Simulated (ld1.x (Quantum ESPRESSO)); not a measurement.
**Logarithmic derivatives: Mn, PAW**

* Element: Mn
* Generator: ld1.x (Quantum ESPRESSO) 7.5
* Type: PAW
* Functional: LDA (PZ)
* Relativity: scalar-relativistic
* Frozen core: [Ne]
* Valence charge: 15
* Reference configuration: 3s2 3p6 3d6 4s1 4p0
* Partial waves: 3s (bound): rcut 1.15, rcutus 1.20 bohr; 4s (bound): rcut 1.15, rcutus 1.20 bohr; 3p (bound): rcut 1.25, rcutus 1.75 bohr; 4p (bound, empty): rcut 1.25, rcutus 1.75 bohr; 3d (bound): rcut 1.50, rcutus 1.95 bohr; 3d channel at 2.05 Ry: rcut 1.50, rcutus 1.95 bohr
* Local potential: all-electron potential smoothed inside 1.50 bohr (lloc = -1)
* Core correction: Bessel-smoothed model core inside 1.00 bohr
* Augmentation charge: BESSEL, radius 1.15 bohr

The phase is arctan(r·u′/u) with u = r·R(r), unwrapped; energies in Ry, scanned from -8 to 5 Ry. A pole is an energy at which the radial function vanishes at the test radius. The pseudo phase is shifted by a multiple of π to meet the all-electron one at the reference energy, and phase errors are pseudo minus all-electron; the curves can meet again beyond the range given. Levels narrower than the energy grid can be missing from the lists of poles.

```
channel  radius (bohr)  reference energy (Ry)  poles, all-electron  poles, pseudo  unbroken range about the reference energy with phases within 0.05 rad  phase error 1 Ry above the reference energy (rad)
      s           2.14                  -0.32          -5.91, 4.16    -5.91, 4.32                                                        the whole range                                             +0.001
      p           2.14                  -0.08                -3.59    -3.59, 3.98                                                              below 1.2                                             -0.023
      d           2.14                  -0.27                 0.15           0.16                                                        the whole range                                             +0.001
```

The ghost test of this file was not conclusive. Its overlap operator is not positive definite in a basis up to 400 Ry (lowest eigenvalue s -9415.13), so the file is unfit for use: the generalised eigenproblem breaks down once the basis is large enough, and its test numbers describe a broken file.

Phases in the p channel:

```json
{"E (Ry)": "-8.00", "all-electron": "1.395", "pseudo": "1.395"}
{"E (Ry)": "-7.52", "all-electron": "1.389", "pseudo": "1.388"}
{"E (Ry)": "-7.04", "all-electron": "1.381", "pseudo": "1.380"}
{"E (Ry)": "-6.56", "all-electron": "1.372", "pseudo": "1.371"}
{"E (Ry)": "-6.08", "all-electron": "1.361", "pseudo": "1.360"}
{"E (Ry)": "-5.60", "all-electron": "1.348", "pseudo": "1.346"}
{"E (Ry)": "-5.12", "all-electron": "1.329", "pseudo": "1.327"}
{"E (Ry)": "-4.64", "all-electron": "1.298", "pseudo": "1.296"}
{"E (Ry)": "-4.16", "all-electron": "1.209", "pseudo": "1.207"}
{"E (Ry)": "-3.68", "all-electron": "-1.399", "pseudo": "-1.399"}
{"E (Ry)": "-3.20", "all-electron": "-1.743", "pseudo": "-1.745"}
{"E (Ry)": "-2.72", "all-electron": "-1.801", "pseudo": "-1.802"}
{"E (Ry)": "-2.24", "all-electron": "-1.840", "pseudo": "-1.841"}
{"E (Ry)": "-1.76", "all-electron": "-1.879", "pseudo": "-1.881"}
{"E (Ry)": "-1.28", "all-electron": "-1.927", "pseudo": "-1.928"}
{"E (Ry)": "-0.80", "all-electron": "-1.991", "pseudo": "-1.992"}
{"E (Ry)": "-0.32", "all-electron": "-2.085", "pseudo": "-2.085"}
{"E (Ry)": "0.16", "all-electron": "-2.240", "pseudo": "-2.241"}
{"E (Ry)": "0.64", "all-electron": "-2.530", "pseudo": "-2.537"}
{"E (Ry)": "1.12", "all-electron": "-3.079", "pseudo": "-3.120"}
{"E (Ry)": "1.60", "all-electron": "-3.742", "pseudo": "-3.819"}
{"E (Ry)": "2.08", "all-electron": "-4.151", "pseudo": "-4.227"}
{"E (Ry)": "2.56", "all-electron": "-4.362", "pseudo": "-4.436"}
{"E (Ry)": "3.04", "all-electron": "-4.482", "pseudo": "-4.559"}
{"E (Ry)": "3.52", "all-electron": "-4.559", "pseudo": "-4.645"}
{"E (Ry)": "4.00", "all-electron": "-4.614", "pseudo": "-4.715"}
{"E (Ry)": "4.48", "all-electron": "-4.655", "pseudo": "-4.783"}
{"E (Ry)": "4.96", "all-electron": "-4.689", "pseudo": "-4.861"}
```

The run behind this took 2.6 s (wall time) on one thread (processor not recorded).
